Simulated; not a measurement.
Nudged elastic band run: Cl2GaH3O

The input (input.yaml):

```yaml
crystal:
  periodic: [false, false, false]
  atoms:
    - { symbol: Ga, position_ang: [-0.011989, -0.258342, 0.130098] }
    - { symbol: O, position_ang: [0.013365, -0.606495, 1.887777] }
    - { symbol: H, position_ang: [-0.88872, -0.575897, 2.260081] }
    - { symbol: Cl, position_ang: [1.832013, -0.365387, -0.949648] }
    - { symbol: Cl, position_ang: [-1.859474, 0.125606, -0.90662] }
    - { symbol: H, position_ang: [0.35583, 2.439197, 0.715791] }
    - { symbol: H, position_ang: [0.356775, 2.026919, 1.367421] }
basis:
  gaussian: { orbitals: def2-SVP }
hamiltonian:
  xc: pbe
neb:
  order_check: false
  images: 7
  f_tol: 0.05
  max_iterations: 60
  final_atoms:
    - { symbol: Ga, position_ang: [0.22356038, 0.68364848, -0.18196691] }
    - { symbol: O, position_ang: [0.06353013, 0.08459023, 1.87391689] }
    - { symbol: H, position_ang: [-0.83746323, -0.31153881, 1.79571044] }
    - { symbol: Cl, position_ang: [1.78731274, -0.62402476, -0.92433075] }
    - { symbol: Cl, position_ang: [-1.82136022, -0.123449, -0.46439326] }
    - { symbol: H, position_ang: [0.41887978, 2.23381286, -0.07837969] }
    - { symbol: H, position_ang: [-0.03665958, 0.842562, 2.48434328] }
  initial_path:
    images:
      - { positions_ang: [[-0.011989, -0.258342, 0.130098], [0.013365, -0.606495, 1.887777], [-0.88872, -0.575897, 2.260081], [1.832013, -0.365387, -0.949648], [-1.859474, 0.125606, -0.90662], [0.35583, 2.439197, 0.715791], [0.356775, 2.026919, 1.367421]] }
      - { positions_ang: [[-0.01092428, -0.19054103, 0.0955549], [0.00989889, -0.46258045, 1.94869954], [-0.89471331, -0.50852505, 2.3115842], [1.85603117, -0.27183911, -0.99597086], [-1.88238412, 0.10986948, -0.96014739], [0.37115991, 2.26038701, 0.69065925], [0.34873176, 1.84883015, 1.41452035]] }
      - { positions_ang: [[-0.00985957, -0.12274005, 0.06101179], [0.00643277, -0.3186659, 2.00962208], [-0.90070662, -0.4411531, 2.3630874], [1.88004933, -0.17829122, -1.04229372], [-1.90529425, 0.09413296, -1.01367477], [0.38648982, 2.08157701, 0.6655275], [0.34068851, 1.6707413, 1.4616197]] }
      - { positions_ang: [[-0.00879485, -0.05493908, 0.02646869], [0.00296666, -0.17475135, 2.07054462], [-0.90669993, -0.37378114, 2.41459061], [1.9040675, -0.08474333, -1.08861657], [-1.92820437, 0.07839644, -1.06720216], [0.40181973, 1.90276702, 0.64039576], [0.33264527, 1.49265244, 1.50871905]] }
      - { positions_ang: [[-0.00773014, 0.01286189, -0.00807441], [-0.00049946, -0.03083681, 2.13146716], [-0.91269324, -0.30640919, 2.46609381], [1.92808566, 0.00880456, -1.13493943], [-1.95111449, 0.06265992, -1.12072954], [0.41714964, 1.72395703, 0.61526401], [0.32460202, 1.31456359, 1.5558184]] }
      - { positions_ang: [[0.05009249, 0.18055854, -0.05154753], [0.01550794, -0.00198005, 2.06707959], [-0.89388573, -0.3076916, 2.29849797], [1.89289243, -0.14940277, -1.08228726], [-1.91867593, 0.01613269, -0.95664547], [0.41758218, 1.85142099, 0.44185308], [0.23428662, 1.19656319, 1.78794962]] }
      - { positions_ang: [[0.10791512, 0.34825519, -0.09502066], [0.03151534, 0.02687671, 2.00269203], [-0.87507823, -0.308974, 2.13090213], [1.8576992, -0.3076101, -1.02963509], [-1.88623736, -0.03039454, -0.7925614], [0.41801471, 1.97888494, 0.26844216], [0.14397122, 1.0785628, 2.02008084]] }
      - { positions_ang: [[0.16573775, 0.51595183, -0.13849378], [0.04752274, 0.05573347, 1.93830446], [-0.85627073, -0.31025641, 1.96330628], [1.82250597, -0.46581743, -0.97698292], [-1.85379879, -0.07692177, -0.62847733], [0.41844724, 2.1063489, 0.09503124], [0.05365582, 0.9605624, 2.25221206]] }
      - { positions_ang: [[0.22356038, 0.68364848, -0.18196691], [0.06353013, 0.08459023, 1.87391689], [-0.83746323, -0.31153881, 1.79571044], [1.78731274, -0.62402476, -0.92433075], [-1.82136022, -0.123449, -0.46439326], [0.41887978, 2.23381286, -0.07837969], [-0.03665958, 0.842562, 2.48434328]] }
```

Run as:

```bash
$ dft run input.yaml --threads 2 --pin off --max-ram 3072MiB --backend cpu --events-out ev --progress --plain --runs-dir out
```

Output, in part (warnings, iteration lines, the closing report on the highest movable image, with atoms numbered from 0):

```
NEB end point (image 0): max|allowed force component| = 2.457e-2 eV/Å (the criterion of neb.relax_end_points is 1.000e-2)
NEB end point (image 8): max|allowed force component| = 1.784e-2 eV/Å (the criterion of neb.relax_end_points is 1.000e-2)
NEB iter   1: max|band force component| = 2.310e0 eV/Å  barrier→ = 1.4539 eV  barrier← = 1.9955 eV  Δτ_max = 0.2000 Å  (243 SCF iters)
NEB iter   2: max|band force component| = 1.650e0 eV/Å  barrier→ = 0.8138 eV  barrier← = 1.3554 eV  Δτ_max = 0.1838 Å  (218 SCF iters)
NEB iter   3: max|band force component| = 1.202e0 eV/Å  barrier→ = 0.7916 eV  barrier← = 1.3331 eV  Δτ_max = 0.1163 Å  (201 SCF iters)
NEB iter   4: max|band force component| = 1.122e0 eV/Å  barrier→ = 0.6469 eV  barrier← = 1.1884 eV  Δτ_max = 0.1074 Å  (198 SCF iters)
NEB iter   5: max|band force component| = 7.249e-1 eV/Å  barrier→ = 0.5972 eV  barrier← = 1.1387 eV  CI = image 3  Δτ_max = 0.1375 Å  (190 SCF iters)
NEB iter   6: max|band force component| = 2.577e0 eV/Å  barrier→ = 0.7230 eV  barrier← = 1.2646 eV  CI = image 3  Δτ_max = 0.0685 Å  (202 SCF iters)
NEB iter   7: max|band force component| = 5.315e-1 eV/Å  barrier→ = 0.6939 eV  barrier← = 1.2354 eV  CI = image 3  Δτ_max = 0.0369 Å  (190 SCF iters)
NEB iter   8: max|band force component| = 1.336e-1 eV/Å  barrier→ = 0.6939 eV  barrier← = 1.2355 eV  CI = image 3  Δτ_max = 0.0124 Å  (193 SCF iters)
NEB iter   9: max|band force component| = 5.594e-2 eV/Å  barrier→ = 0.6936 eV  barrier← = 1.2351 eV  CI = image 3  Δτ_max = 0.0051 Å  (177 SCF iters)
NEB iter  10: max|band force component| = 1.427e-2 eV/Å  barrier→ = 0.6934 eV  barrier← = 1.2350 eV  CI = image 3  Δτ_max = 0.0000 Å  (362 SCF iters)
Total energy: -79484.84833674 eV, -2921.0142996098 hartree
Atom 0 at     0.080533     0.245299    -0.012399 Å, force     0.004831     0.000584    -0.005783 eV/Å
Atom 1 at     0.074317    -0.038140     1.902832 Å, force    -0.000921    -0.000247     0.000214 eV/Å
Atom 2 at    -0.786108    -0.323166     2.273767 Å, force     0.002714    -0.004794     0.006412 eV/Å
Atom 3 at     1.875414    -0.339764    -1.037103 Å, force    -0.001318    -0.002804     0.001292 eV/Å
Atom 4 at    -1.864340     0.079101    -0.930288 Å, force    -0.004134    -0.000903    -0.003298 eV/Å
Atom 5 at     0.272561     1.893341     0.772748 Å, force     0.003602    -0.001429     0.013963 eV/Å
Atom 6 at     0.145423     1.268930     1.535343 Å, force    -0.004774     0.009594    -0.012799 eV/Å
Dipole moment:    -0.246635     0.100253     0.420866 e Å
```

The run converged. A vibrational analysis at the climbing image gives one clearly imaginary mode, 1047i cm⁻¹: a first-order saddle point. The orbitals stay closed-shell, which can raise the energy where a bond breaks towards radicals; this wasn't checked here.

Final band (atoms are numbered from 1 in the order of the input):

| image | path coordinate (Å) | energy (kJ/mol) | H6–H7 (Å) | Ga1–H6 (Å) | O2–H7 (Å) |
| --- | --- | --- | --- | --- | --- |
| 0 | 0.00 | 0.0 | 0.77 | 2.78 | 2.71 |
| 1 | 0.44 | 3.9 | 0.78 | 2.49 | 2.27 |
| 2 | 0.89 | 28.7 | 0.81 | 2.13 | 1.82 |
| 3 | 1.33 | 66.9 | 0.99 | 1.84 | 1.36 |
| 4 | 1.70 | 18.1 | 1.37 | 1.68 | 1.06 |
| 5 | 2.07 | -23.6 | 1.81 | 1.59 | 0.99 |
| 6 | 2.44 | -40.5 | 2.25 | 1.57 | 0.98 |
| 7 | 2.82 | -49.2 | 2.64 | 1.57 | 0.98 |
| 8 | 3.19 | -52.3 | 2.95 | 1.57 | 0.98 |

Time of the run: 3.1 min on 2 threads of Arm Neoverse N1, with other jobs on the host, peak memory 0.16 GiB.
